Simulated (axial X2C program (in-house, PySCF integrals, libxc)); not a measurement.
## DbO⁻ with a deliberately poor setting

Computed with an in-house relativistic program for diatomic molecules.

Input:
```json
{"zs": [105, 8], "q": -1, "bas": ["dyall-av2z", "dyall-av2z"], "levels": ["PBE0", "HF", "PBE50", "BP86"], "cc": false, "r0": 1.93, "npts": 10, "nst": 2, "ntry": 6, "opt": {"auxb": 6.0}}
```
```bash
python so2c.py task.json out
```

Keys: zs atomic numbers; q charge; bas basis sets; levels methods; cc coupled cluster on or off; r0 starting distance in Å; npts points on the curve; nst determinants followed; ntry starts of the search; auxb ratio of fitting exponents. HF also brings MP2.

Problem. One numerical setting was spoiled on purpose. Which, and what came out?

Solution. Density fitting set too sparse. States: spin-free M_S = 1, Λ = 3; 2c Ω = 2. The apparent results, which are not to be taken for properties of DbO⁻:

| Hamiltonian | level | points converged | Re (Å) | ωe (cm⁻¹) | De (eV) | curve-fit residual (μEh) |
| --- | --- | --- | --- | --- | --- | --- |
| spin-free | PBE0 | 10 of 10 | 1.801 | 952 | 4.23 | 1.1 |
| spin-free | HF | 10 of 10 | 1.737 | 1074 | 3.33 | 4.6 |
| spin-free | MP2 | 10 of 10 | 1.741 | 1054 | 8.14 | 91 |
| spin-free | PBE50 | 10 of 10 | 1.769 | 1017 | 4.55 | 1.1 |
| spin-free | BP86 | 10 of 10 | 1.839 | 874 | 3.41 | 0.93 |
| 2c | PBE0 | 10 of 10 | 1.805 | 943 | 3.94 | 1.1 |
| 2c | HF | 9 of 10 | 1.741 | 1066 | 3.23 | 7 |
| 2c | MP2 | 9 of 10 | 1.748 | 1046 | 7.81 | 68 |
| 2c | PBE50 | 10 of 10 | 1.772 | 1011 | 4.25 | 1 |
| 2c | BP86 | 10 of 10 | 1.845 | 863 | 3.78 | 2.2 |

Timing: 11 timed runs behind this (inputs of 2 atoms) took 7.2 to 75 s of wall time each (median 13 s), on one thread of Arm Neoverse N1. The hosts were shared, so the times are rough.
